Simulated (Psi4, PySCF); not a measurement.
CH4F3GaO (SMILES CO.[F][Ga]([F])[F]), singlet, geometry from GFN2-xTB (such geometries of metal compounds can be far from the true shape) (in this run its highest filled SCF level lies above zero, so its values depend strongly on the basis, on diffuse functions most of all), atoms displaced at random by about 0.08 Å a coordinate. Base run: PySCF with PBE/STO-3G, gradient.

Here is a job for PySCF.
```python
from pyscf import gto, scf, dft

mol = gto.M(
    atom='''
Ga    0.08295159    0.23956628    0.50156400
F     0.88703888    1.52045616    0.66387121
F     1.36344066   -1.21186302    0.26031788
F    -1.21314902   -0.39024719    1.15430972
C    -1.13062115   -0.27769031   -2.34308762
O    -0.32461184    0.58610527   -1.37541810
H    -1.91628377    0.50265036   -2.71435704
H    -1.51396176   -1.02850884   -1.88791161
H    -0.32190965   -0.49412637   -3.19581056
H     0.04696880    1.31065937   -1.80603092
''',
    basis='sto-3g',
    verbose=3,
)

mf = dft.RKS(mol)
mf.xc = 'pbe'
mf.kernel()
g = mf.nuc_grad_method()
grad = g.kernel()
```

Programs used: Psi4, PySCF; a row that names a program was run with it.

The coordinate followed is x of atom 7.

The base run was repeated with changes; each row names its change, and settings that it needs were set with it.

```csv
change,dE/dx (Eh/bohr),net force (Eh/bohr)
base,-0.015441,0.000778
finite difference step (bohr) = 1e-4; conv_tol = 1e-11,-0.015434,-
grid_response = on,-0.015434,0.000000
conv_tol = 1e-6,-0.015439,0.000778
grids.level = 0; grid_response = on,-0.015677,0.000000
conv_tol = 1e-4,-0.015391,0.000778
grids.level = 1; grid_response = on,-0.015422,0.000000
grids.level = 5; grid_response = on,-0.015440,0.000000
finite difference step (bohr) = 0.01; conv_tol = 1e-11,-0.015431,-
finite difference step (bohr) = 1e-3; conv_tol = 1e-11,-0.015434,-
density fitting = on; auxbasis_response = off,-0.015390,0.004040
code = psi4,-0.015434,0.001103
```

The net force is zero for an exact gradient.
